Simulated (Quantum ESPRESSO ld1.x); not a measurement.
Species: Fm V. Configuration: [Rn] 5f10. Calculated with ld1.x of Quantum ESPRESSO 7.5: Dirac Kohn-Sham, PBEsol, spin-unpolarised, spherical densities, point nucleus; open shells are shared between the two j in proportion to 2j + 1.

Unscreened Slater integrals over Kohn-Sham orbitals (eV). Large and small components are both included.

integral          value
F0(5f7/2,5f7/2)  23.772
F2(5f7/2,5f7/2)  11.878
F4(5f7/2,5f7/2)  7.7859
F6(5f7/2,5f7/2)  5.7283
F0(5f7/2,5f5/2)  24.067
F2(5f7/2,5f5/2)  12.028
F4(5f7/2,5f5/2)  7.8870
G2(5f7/2,5f5/2)  12.007
G4(5f7/2,5f5/2)  7.8759
G6(5f7/2,5f5/2)  5.7965
F0(5f7/2,6p3/2)  17.950
F2(5f7/2,6p3/2)  7.6248
G2(5f7/2,6p3/2)  4.5042
G4(5f7/2,6p3/2)  3.4129
F0(5f7/2,6p1/2)  20.089
G4(5f7/2,6p1/2)  4.8671
F0(5f7/2,6s1/2)  21.344
G3(5f7/2,6s1/2)  6.5322
F0(5f5/2,5f5/2)  24.374
F2(5f5/2,5f5/2)  12.192
F4(5f5/2,5f5/2)  8.0009
F0(5f5/2,6p3/2)  18.058
F2(5f5/2,6p3/2)  7.5350
G2(5f5/2,6p3/2)  4.2885
G4(5f5/2,6p3/2)  3.2747
F0(5f5/2,6p1/2)  20.245
G2(5f5/2,6p1/2)  6.4326
F0(5f5/2,6s1/2)  21.534
G3(5f5/2,6s1/2)  6.3919
F0(6p3/2,6p3/2)  15.617
F2(6p3/2,6p3/2)  8.5988
F0(6p3/2,6p1/2)  16.711
G2(6p3/2,6p1/2)  8.4103
F0(6p3/2,6s1/2)  17.272
G1(6p3/2,6s1/2)  9.9235
F0(6p1/2,6p1/2)  18.214
F0(6p1/2,6s1/2)  19.019
G1(6p1/2,6s1/2)  13.151
F0(6s1/2,6s1/2)  19.976

Time and hardware: the run behind this took 0.92 s of wall time on one thread (processor not recorded).
